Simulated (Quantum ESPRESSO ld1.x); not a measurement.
Species: Rn+. Configuration: [Hg] 6p5. Calculated with ld1.x of Quantum ESPRESSO 7.5: Dirac Kohn-Sham, LDA (Slater exchange, Perdew-Zunger correlation), spin-unpolarised, spherical densities, point nucleus; open shells are shared between the two j in proportion to 2j + 1.

Unscreened Slater integrals over Kohn-Sham orbitals (cm^-1). Large and small components are both included.

F0(6p3/2,6p3/2): 81290
F2(6p3/2,6p3/2): 44042
F0(6p3/2,6p1/2): 86099
G2(6p3/2,6p1/2): 44750
F0(6p3/2,6s1/2): 91114
G1(6p3/2,6s1/2): 53163
F0(6p3/2,5d5/2): 100620
F2(6p3/2,5d5/2): 30976
G1(6p3/2,5d5/2): 9968.3
G3(6p3/2,5d5/2): 9044.2
F0(6p3/2,5d3/2): 101010
F2(6p3/2,5d3/2): 29981
G1(6p3/2,5d3/2): 8863.0
G3(6p3/2,5d3/2): 8279.4
F0(6p1/2,6p1/2): 92230
F0(6p1/2,6s1/2): 98861
G1(6p1/2,6s1/2): 66424
F0(6p1/2,5d5/2): 112250
G3(6p1/2,5d5/2): 14205
F0(6p1/2,5d3/2): 112790
G1(6p1/2,5d3/2): 15162
F0(6s1/2,6s1/2): 107580
F0(6s1/2,5d5/2): 127060
G2(6s1/2,5d5/2): 25115
F0(6s1/2,5d3/2): 127850
G2(6s1/2,5d3/2): 22782
F0(5d5/2,5d5/2): 181060
F2(5d5/2,5d5/2): 95414
F4(5d5/2,5d5/2): 64328
F0(5d5/2,5d3/2): 183950
F2(5d5/2,5d3/2): 96843
G2(5d5/2,5d3/2): 96634
G4(5d5/2,5d3/2): 65188
F0(5d3/2,5d3/2): 187020
F2(5d3/2,5d3/2): 98555

Time and hardware: the run behind this needed 1 s (wall time) on one thread (processor not recorded).
